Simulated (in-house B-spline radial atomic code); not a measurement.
Hs⁺. Computed with a B-spline radial atomic code. Model: all-electron spherical atom, spin shells full or empty, radial basis limit, no spin-orbit coupling, Breit or QED, empty-state partial waves extrapolated as (l+1/2)^-4, RPA, G0W0 and static COHSEX of the highest shell as one setting changes (uncorrelated shells keep exact exchange).

Without the two-electron picture change, core correlation of heavy ions comes too large.

Given: element Hs; charge 1; filled core Rn; hamiltonian one-electron scalar X2C; mean-field start HSE06; highest l of empty states 9; nuclear rms radius 5.9666 fm; highest mean-field shell 7s down.

Shell: 5f 7 7, 6d 5 0, 7s 1 1 (electrons up and down).

```csv
lowest nl shells left uncorrelated,RPA correlation energy (hartree),G0W0 level (eV),G0W0 minus most complete (meV),COHSEX level (eV),removal by RPA minus most complete (meV)
0,-10.257,-17.975,0,-20.202,0
1,-9.8522,-17.975,0.1,-20.202,-0.1
2,-9.6025,-17.975,-0.2,-20.202,0.3
3,-8.9063,-17.975,0.3,-20.201,-0.1
4,-8.6957,-17.976,-1,-20.204,1.2
5,-8.0341,-17.976,-0.5,-20.204,0.7
6,-6.9096,-17.973,2.6,-20.199,-1.5
7,-6.7184,-17.977,-1.9,-20.21,2.7
8,-6.1328,-17.977,-1.4,-20.212,1.9
9,?,?,?,?,?
10,-3.5842,-17.943,32.6,-20.16,-21.2
11,?,?,?,?,?
12,-2.9416,-17.954,21.2,-20.195,-12.2
13,-2.0544,-17.934,40.8,-20.154,-33.9
14,-1.8694,-17.963,11.8,-20.216,-14.9
15,-1.2571,-17.834,141.1,-20.125,-209.2
16,-0.25582,-17.522,452.9,-19.633,-413.2
```

Task: What follows for lowest nl shells left uncorrelated = 9?

Result: RPA correlation energy -5.0929 hartree; G0W0 level -17.969 eV; G0W0 minus most complete 6.4 meV; COHSEX level -20.199 eV; removal by RPA minus most complete -6 meV.

Task: What follows for lowest nl shells left uncorrelated = 11?

Result: RPA correlation energy -3.4334 hartree; G0W0 level -17.952 eV; G0W0 minus most complete 23.4 meV; COHSEX level -20.182 eV; removal by RPA minus most complete -12.4 meV.

Time and hardware: 17 timed runs behind this took 9.9 to 54 s of wall time each (median 31 s), on one thread of Arm Neoverse N1. The hosts were shared with other jobs.
